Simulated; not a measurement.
Trial structure: LiCl, multiplicity 3.

```xyz
2

Li    -0.5628    -0.5266    -0.5803
Cl     0.5628     0.5266     0.5803
```
Charge 0, spin multiplicity 3.

Question: Where does a relaxation with PBE/6-31G, unrestricted as run take it?

Answer: After 9 energy evaluations the energy has fallen by 22.4 kcal/mol and it ends as a complex of Li + Cl (closest contact Li1···Cl2 3.8 Å), SMILES [Cl].[Li]. Against the intended bonding: No longer counted as bonds: Li1–Cl2 (1.93 → 3.76 Å). The end point (C∞v): shallow minimum of a very loose contact (lowest mode 35 cm⁻¹).

Final geometry:
```xyz
2

Li    -1.0970    -1.0264    -1.1311
Cl     1.0970     1.0264     1.1311
```

At this level the state lies 102.5 kcal/mol above the end found at multiplicity 1. At the end point <S²> = 2.00. Which piece holds the spin is not read from the run. Distances between the pieces and their soft modes are only loosely converged. Bonds are judged by distance (1.2 times the sum of covalent radii, 1.32 for bridging hydrogen, 1.5 where pieces are held stiffly; atoms across a flat four-ring of two O, N, S or halogen bridges, and doubly bridged s-block atoms, are not joined).
